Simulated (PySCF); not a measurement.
NICS in one family of compounds.

Definitions: NICS(0) = −σiso at the ring centroid; NICS(1) = −σiso and NICS(1)zz = −σzz at ±1 Å along the ring normal z. Level: GIAO PBE0/pcSseg-1 (PySCF, non-relativistic, gas phase) on the GFN2-xTB geometries, one conformer each. Atom numbers follow the mapped SMILES.

Question: Order these rings by mean NICS(1)zz, lowest (most negative) first (ppm).
A. ring C2–C3–C4–C5–C6–C10 in `[OH:1][c:2]1[cH:3][cH:4][cH:5][c:6]([SiH2:7][SiH2:8][SH:9])[cH:10]1`
B. ring C4–C5–C6–C7–N8–C9 in `[SH:1][SiH2:2][SiH2:3][c:4]1[cH:5][cH:6][cH:7][n:8][cH:9]1`
C. ring C1–C2–C3–C4–C5–C6 in `[cH:1]1[cH:2][cH:3][c:4]2[c:5]([cH:6]1)[SiH2:7][SiH2:8][S:9]2`

Answer: B (-28.2), A (-26.4), C (-25.2).

```
                   SMILES                                               ring  NICS(0)  NICS(1)  NICS(1)zz  HOMA  rms pucker (Å)  ring atoms with four or more neighbours
    S[SiH2][SiH2]c1cccnc1  6-membered ring with N; formal bonds all aromatic     -6.5    -11.0      -28.2  0.99            0.00                                        0
 Oc1cccc([SiH2][SiH2]S)c1   6-membered carbocycle; formal bonds all aromatic     -8.8    -10.9      -26.4  1.00            0.00                                        0
c1ccc2c(c1)[SiH2][SiH2]S2   6-membered carbocycle; formal bonds all aromatic     -7.3    -10.4      -25.2  0.99            0.00                                        0
```

NICS(0) gives another order. The isotropic NICS(1) gives the same order. HOMA uses Krygowski's 1993 parameters. NICS(1) and NICS(1)zz are means over the two faces.

Run times: 3 timed runs behind this (PBE0/pcSseg-1 NMR shielding; inputs of 17 to 20 atoms) took 74 s to 1.7 min of wall time each, on one thread of Arm Neoverse N1. The hosts were shared with other jobs, which can slow a run.
